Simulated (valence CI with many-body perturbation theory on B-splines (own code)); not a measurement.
**Questions on Pa51+**

Level of theory: valence CI with perturbative core correlation (CI+MBPT): four valence electrons over a frozen Dirac-Fock core [Kr], radial functions for each j: 7 s, 7 p, 8 d, 6 f, 4 g, 1 h, with the one-electron correlation potential Σ1, the two-electron term Σ2, the three-electron term Σ3, Breit, model QED; selected CI, second order for the rest, scaled by the run's own slope (own B-spline code, finite nucleus).

No measured spectrum was set against this ion. As an estimate, large intervals hold to a few tenths of a per cent, small ones and those within an open d or f shell to about a per cent. The list stops below the first excitations out of the core. Only levels of the ground parity were solved; by the run's estimate the other parity begins above the list, which can be wrong where configurations are misplaced.

Levels are named by their leading jj configuration (3d3/2^4 stands for four electrons in 3d with j = 3/2), which in mixed levels can hold well under half, so a name can repeat and another be missing.

Rates and lifetimes use the calculated energies. Strong lines usually hold to 10 to 20 %, long lifetimes can be off by a factor of two.

(1) What is the ground level?

(2) What is the ionisation energy?

(3) How well does LS coupling describe the low levels?

Results:

(1) (4d3/2^4) J=0, composition 61 % 4d4 3P + 24 % 4d4 5D + 15 % 4d4 1S.

(2) 2969.4 eV; NIST lists 2968 ± 4 eV (theoretical).

(3) Among the lowest 20 levels the leading LS term, summed over configurations, holds 49 % on average. For single configurations the figures are 49 % in LS and 99 % in jj coupling. Terms mix most in the J = 2 level at 58.33 eV, where the leading one holds 26 %.

Timing: the calculation behind this needed 84 s on one thread of Arm Neoverse N1. The host was shared with other jobs.
